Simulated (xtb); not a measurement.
Input for xtb:
```
$ xtb mol.xyz --gfn 2 --chrg -1 --opt vtight --json

# file mol.xyz
6

O     -1.06900754     1.21938160    -0.16088438
S     -0.42146427    -0.07226537     0.01289116
O     -0.13401200    -0.46389626     1.33843761
O     -1.01646490    -1.07641120    -0.87332099
O      1.10824967     0.21572712    -0.61022275
H      1.46336285     0.18940288     0.30903409
```

### Question
What total energy at the end of the optimisation does GFN2-xTB run with xtb give?

### Answer
-20.2947 Eh

### Question
Predict the HOMO-LUMO gap from GFN2-xTB.

### Answer
8.59 eV
